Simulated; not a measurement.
Au(CO)(OMe) (C2H3AuO2), relaxed as a singlet with RKS r2SCAN-D4/def2-SVP, starting from the GFN2-xTB geometry. Force threshold 0.02 eV/Å.

In the def2 sets Au takes a core potential; there is no spin–orbit coupling.

Start:

Cartesian coordinates in Å:
```
Au -0.736 0.925 0.590
C -2.371 1.543 0.996
O -3.452 1.880 1.101
O 0.963 0.278 0.066
C 1.316 -0.907 -0.557
H 1.129 -1.776 0.092
H 2.387 -0.879 -0.793
H 0.765 -1.064 -1.496
```

(1) Estimate the energy that the relaxation releases and the steps that it takes.

(2) Does the start keep its bonding?

(3) Predict the relaxed structure.

Results:

(1) 11.7 kJ/mol, in 7 steps; 17 s on 4 threads of Arm Neoverse V1 on a shared host. No frequencies were taken in this run, so the end may be a saddle point.

(2) By distances, no bond broke or formed. The bond that changes most is Au1–C2, from 1.79 to 1.87 Å (atoms count from 1).

(3) 
Cartesian coordinates in Å:
```
Au -0.734 0.943 0.504
C -2.431 1.564 0.971
O -3.504 1.867 1.226
O 1.034 0.330 0.027
C 1.329 -0.910 -0.555
H 1.066 -1.768 0.096
H 2.418 -0.961 -0.740
H 0.823 -1.065 -1.529
```
Bond lengths: 2 × C–O 1.14 to 1.40 Å; 1 × Au–C 1.87 Å; 1 × Au–O 1.93 Å; 3 × C–H 1.11 Å.
